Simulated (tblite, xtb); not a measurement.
C2H3O2, charge -1, singlet, geometry from GFN2-xTB (a state made from the parent by changing its charge). Base run: GFN1-xTB (xtb).

xtb was given this input:
```
$ xtb mol.xyz --gfn 1 --chrg -1 --json

# file mol.xyz
7

C     -1.34062645    -0.25966587    -0.01125242
C      0.21626183     0.03938918    -0.00046918
O      0.95675427    -0.95319656    -0.04878472
O      0.52496979     1.23833985     0.06043305
H     -1.75985557     0.00983710     0.95822432
H     -1.52384791    -1.31573598    -0.20416257
H     -1.82390135     0.34641276    -0.77691885
```

Programs used: tblite, xtb; a row that names a program was run with it.

The base run was repeated with changes; each row names its change, and settings that it needs were set with it.

| change | ΔE vs base (mEh) | HOMO-LUMO gap (eV) | SCF cycles |
|---|---|---|---|
| base | 0.000 | 6.02 | 10 |
| file = coord | 0.000 | 6.02 | 10 |
| etemp = 10000 | … | … | 10 |
| acc = 0.1 | 0.000 | 6.02 | 11 |
| program = tblite; method = gfn1; option = (--etemp, 2000) | 0.000 | - | - |
| gbsa = acetonitrile | … | … | 10 |
| acc = 0.0001 | 0.000 | 6.02 | 13 |

Q: Some entries are withheld; supply them.

A: 
- etemp = 10000, ΔE vs base (mEh): -6.389
- etemp = 10000, HOMO-LUMO gap (eV): 6.05
- gbsa = acetonitrile, ΔE vs base (mEh): -103.2
- gbsa = acetonitrile, HOMO-LUMO gap (eV): 5.86

ALPB and GBSA are two models with their own fitted parameters for each solvent, which aren't always the measured dielectric constant.
